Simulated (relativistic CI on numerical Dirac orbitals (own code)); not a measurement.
Line list: Electric-dipole lines, Og XVIII

Calculated at this level of theory: Dirac-Coulomb-Breit CI, orbitals from a KLI potential per configuration, model QED, unscaled Slater integrals (own radial code, finite nucleus).

CI space (outside the closed core [Xe] 4f14 5d10): 5f¹⁴6s²6p⁶6d, 5f¹⁴6s²6p⁶7s, 5f¹⁴6s²6p⁶6f, 5f¹⁴6s²6p⁵6d², 5f¹⁴6s²6p⁶5g, 5f¹⁴6s²6p⁶7p, 5f¹⁴6s²6p⁶6g, 5f¹⁴6s²6p⁵6d6f, 5f¹⁴6s²6p⁶7d, 5f¹⁴6s6p⁶6d², 5f¹³6s²6p⁶6d5g, 5f¹⁴6s²6p⁶8s, 5f¹⁴6s²6p⁵6d7s, 5f¹³6s²6p⁶6d². Double excitations out of closed p, d and f shells are left out; levels of such configurations are missing from the list, as are those of other unlisted configurations, and high levels can miss mixing partners.

```
λ vac (nm)                       Lower                        Upper   A (s⁻¹)  log gf  S velocity/length
    7.6697      5f¹⁴6s²6p⁶6d ²D3/2 [1]   5f¹³6s²6p⁶6d² ²P°3/2 [141]  7.19e+11    0.40               0.64
    7.7361      5f¹⁴6s²6p⁶6d ²D5/2 [2]   5f¹³6s²6p⁶6d² ²D°5/2 [196]  7.69e+11    0.62               0.61
    7.7767      5f¹⁴6s²6p⁶6d ²D5/2 [2]   5f¹³6s²6p⁶6d² ²F°5/2 [191]  4.72e+11    0.41               0.61
    7.7798      5f¹⁴6s²6p⁶6d ²D5/2 [2]   5f¹⁴6s²6p⁵6d² ²F°7/2 [190]  7.16e+11    0.72               0.61
    7.9991      5f¹⁴6s²6p⁶6d ²D3/2 [1]    5f¹³6s²6p⁶6d² ²F°5/2 [99]  9.01e+11    0.71               0.64
    10.902      5f¹⁴6s²6p⁶6d ²D3/2 [1]   5f¹⁴6s²6p⁵6d7s ²F°5/2 [45]  3.53e+11    0.58               0.67
    11.006      5f¹⁴6s²6p⁶6d ²D5/2 [2]   5f¹⁴6s²6p⁵6d7s ²F°7/2 [48]  1.96e+11    0.45               0.71
    13.429      5f¹⁴6s²6p⁶6d ²D3/2 [1]     5f¹⁴6s²6p⁶6f ²F°5/2 [33]  6.16e+11    1.00               0.51
    13.505    5f¹⁴6s²6p⁵6d² ²G°7/2 [8]     5f¹⁴6s²6p⁶6g ²G9/2 [123]  1.55e+11    0.63               0.88
    13.512    5f¹⁴6s²6p⁵6d² ⁴F°5/2 [7]     5f¹⁴6s²6p⁶6g ²G7/2 [116]  2.42e+11    0.72               0.86
    13.559    5f¹⁴6s²6p⁵6d² ⁴F°5/2 [7]     5f¹⁴6s²6p⁶6g ²G7/2 [112]  1.76e+11    0.59               0.86
    13.707    5f¹⁴6s²6p⁵6d² ⁴D°3/2 [5]   5f¹⁴6s²6p⁵6d6f ⁴F5/2 [103]  2.33e+11    0.59               0.85
    13.739    5f¹⁴6s²6p⁵6d² ²G°7/2 [8]   5f¹⁴6s²6p⁵6d6f ²H9/2 [111]  2.73e+11    0.89               0.89
    13.805    5f¹⁴6s²6p⁵6d² ⁴D°1/2 [6]   5f¹⁴6s²6p⁵6d6f ⁴F3/2 [101]  3.27e+11    0.57               0.83
    13.824   5f¹⁴6s²6p⁵6d² ⁴G°9/2 [12]  5f¹⁴6s²6p⁵6d6f ⁴H11/2 [170]  3.16e+11    1.04               0.86
    13.837   5f¹⁴6s²6p⁵6d² ²G°7/2 [16]   5f¹⁴6s²6p⁵6d6f ²G9/2 [183]  4.02e+11    1.06               0.86
    13.847   5f¹⁴6s²6p⁵6d² ⁴P°5/2 [14]   5f¹⁴6s²6p⁵6d6f ²G7/2 [175]  2.54e+11    0.77               0.84
    13.851  5f¹⁴6s²6p⁵6d² ²H°11/2 [15]  5f¹⁴6s²6p⁵6d6f ⁴H13/2 [180]  2.57e+11    1.01               0.84
    13.941  5f¹⁴6s²6p⁵6d² ²H°11/2 [15]  5f¹⁴6s²6p⁵6d6f ⁴H13/2 [176]  2.42e+11    0.99               0.84
    13.971   5f¹⁴6s²6p⁵6d² ²G°9/2 [23]  5f¹⁴6s²6p⁵6d6f ⁴G11/2 [193]  3.72e+11    1.12               0.85
    13.998      5f¹⁴6s²6p⁶7s ²S1/2 [3]   5f¹⁴6s²6p⁵6d7s ²P°3/2 [55]  6.72e+11    0.90               0.64
    13.998      5f¹⁴6s²6p⁶7s ²S1/2 [3]   5f¹⁴6s²6p⁵6d7s ²P°1/2 [54]  6.62e+11    0.59               0.60
    14.004   5f¹⁴6s²6p⁵6d² ²F°7/2 [19]   5f¹⁴6s²6p⁵6d6f ²G9/2 [185]  2.63e+11    0.89               0.85
    14.198      5f¹⁴6s²6p⁶6d ²D5/2 [2]     5f¹⁴6s²6p⁶7p ²P°3/2 [38]  4.62e+11    0.75               0.62
    14.272      5f¹⁴6s²6p⁶6d ²D5/2 [2]    5f¹⁴6s²6p⁵6d² ²D°5/2 [37]  4.46e+11    0.91               0.37
    14.505      5f¹⁴6s²6p⁶6d ²D5/2 [2]     5f¹⁴6s²6p⁶6f ²F°7/2 [36]  3.79e+11    0.98               0.49
    14.594      5f¹⁴6s²6p⁶6d ²D3/2 [1]    5f¹⁴6s²6p⁵6d² ²D°3/2 [25]  3.10e+11    0.60               0.37
    15.344   5f¹⁴6s²6p⁵6d² ⁴D°5/2 [10]    5f¹⁴6s²6p⁵6d6f ⁴D7/2 [98]  1.87e+11    0.72               0.87
    15.356   5f¹⁴6s²6p⁵6d² ⁴G°9/2 [12]  5f¹⁴6s²6p⁵6d6f ²H11/2 [105]  1.56e+11    0.82               0.85
    15.469   5f¹⁴6s²6p⁵6d² ⁴D°7/2 [11]   5f¹⁴6s²6p⁵6d6f ⁴G9/2 [104]  1.54e+11    0.74               0.88
```

Terms are leading LS components. Brackets give the number of a level in order of energy, since labels repeat. The list gives strong lines, with weight on those to low levels, among the lowest 200 of 548 levels, so that lines to higher ones, which can be the strongest, are missing. Levels whose partners in the same complex of configurations lie outside the list can be far off, and so can their lines. Rates are taken at the computed energies, electric ones in the length gauge. A velocity-to-length ratio far from 1 marks an uncertain rate.

At this charge energies of transitions that change n are usually good to better than 1 %, and those within a shell (Δn = 0) to a few per cent.

LS names give the leading component of a level, which can be under half, so a name can repeat, a term be missing and a line seem to break the LS rules.

Run time: the calculation behind this took 2.9 s of wall time on one thread of Arm Neoverse N1. The host was shared with other jobs, which can slow a run.
